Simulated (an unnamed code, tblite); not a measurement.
Removing and adding an electron: Mn(C5H4F)2 (C₁₀H₈F₂Mn). The state is a sextet with charge 0. Geometry: r2SCAN-D4/def2-SVP. The unnamed code, gas phase; energy differences of separate SCF runs; the oxidised species was run as a quintet alone; the reduced species was run as a quintet alone.

Cartesian coordinates in Å:
```
Mn -0.519 0.366 -0.227
C 0.923 0.609 1.806
F 2.252 0.463 1.787
C 0.245 1.818 1.529
C -1.157 1.524 1.613
C -1.300 0.135 1.926
C 0.003 -0.440 2.032
H 0.709 2.785 1.331
H -1.966 2.254 1.548
H -2.243 -0.386 2.102
H 0.257 -1.482 2.225
C 0.626 -1.671 -1.137
F 1.013 -2.700 -0.376
C -0.662 -1.533 -1.703
C -0.666 -0.276 -2.395
C 0.619 0.330 -2.223
C 1.422 -0.538 -1.422
H -1.471 -2.261 -1.647
H -1.474 0.102 -3.025
H 0.947 1.270 -2.671
H 2.441 -0.369 -1.073
```

The xTB rows come from tblite. HOMO above LUMO, or a gap near zero within one spin, warns that the state may not be the lowest or that an electron is smeared out. The order of the spin states hangs on the level: the doublet lies 0.97 eV below the sextet at PBE-D4/def2-TZVP, but 0.32 eV above it at PBE0-D4/def2-TZVP.

Task: Estimate orbital energies and vertical ionisation energies and electron affinities at: GFN1-xTB; GFN2-xTB; PBE-D4/def2-TZVP; r2SCAN-D4/def2-TZVP; PBE0-D4/def2-TZVP.

Result: 
```json
{"level": "GFN1-xTB", "−HOMO (eV)": "–", "vertical IE (eV)": "12.28", "−LUMO (eV)": "–", "vertical EA (eV)": "7.20", "HOMO–LUMO gap (eV)": "–", "IE − EA (eV)": "5.09", "remarks": "–"}
{"level": "GFN2-xTB", "−HOMO (eV)": "–", "vertical IE (eV)": "11.57", "−LUMO (eV)": "–", "vertical EA (eV)": "6.88", "HOMO–LUMO gap (eV)": "–", "IE − EA (eV)": "4.69", "remarks": "–"}
{"level": "PBE-D4/def2-TZVP", "−HOMO (eV)": "4.06", "vertical IE (eV)": "6.56", "−LUMO (eV)": "3.13", "vertical EA (eV)": "0.52", "HOMO–LUMO gap (eV)": "0.93", "IE − EA (eV)": "6.04", "remarks": "HOMO above zero (-1 quintet), gap within one spin near zero (+1 quintet), spin-contaminated (⟨S²⟩ 6.17) (+1 quintet)"}
{"level": "r2SCAN-D4/def2-TZVP", "−HOMO (eV)": "4.42", "vertical IE (eV)": "–", "−LUMO (eV)": "2.57", "vertical EA (eV)": "0.18", "HOMO–LUMO gap (eV)": "1.85", "IE − EA (eV)": "–", "remarks": "HOMO above zero (-1 quintet), spin-contaminated (⟨S²⟩ 6.14) (-1 quintet)"}
{"level": "PBE0-D4/def2-TZVP", "−HOMO (eV)": "5.48", "vertical IE (eV)": "–", "−LUMO (eV)": "1.40", "vertical EA (eV)": "0.03", "HOMO–LUMO gap (eV)": "4.08", "IE − EA (eV)": "–", "remarks": "HOMO above zero (-1 quintet), spin-contaminated (⟨S²⟩ 6.16) (-1 quintet)"}
```

Run but left out: r2SCAN-D4/def2-TZVP, PBE0-D4/def2-TZVP (charge +1 quintet: ⟨S²⟩ 6.31 to 6.42, where a pure state has 6.00).   A HOMO above zero means that the electron is unbound at that level or that self-interaction error raises the level; the energy of removing that electron tells which. HOMO and LUMO are the levels of the spin that leaves or enters (xTB has no such levels and no spin-polarisation term). Other spin states of the ions may lie lower, which would lower the ionisation energy or raise the affinity. Raw xTB energy differences between charge states are shifted by several eV; the methods need an empirical correction for them. Sets without diffuse functions give affinities that are too small.

Wall time of the runs with 21 atoms in the input: PBE-D4/def2-TZVP single point in the unnamed code (3 runs), 22 to 33 s each on 8 threads; r2SCAN-D4/def2-TZVP single point in the unnamed code (2 runs), 45 to 52 s each on 8 threads; PBE0-D4/def2-TZVP single point in the unnamed code (2 runs), 68 s to 2.6 min each on 8 threads. They ran on Arm Neoverse N1. The times give a sense of scale, and aren't a controlled comparison. The hosts were shared with other jobs. The unnamed code was a development build.
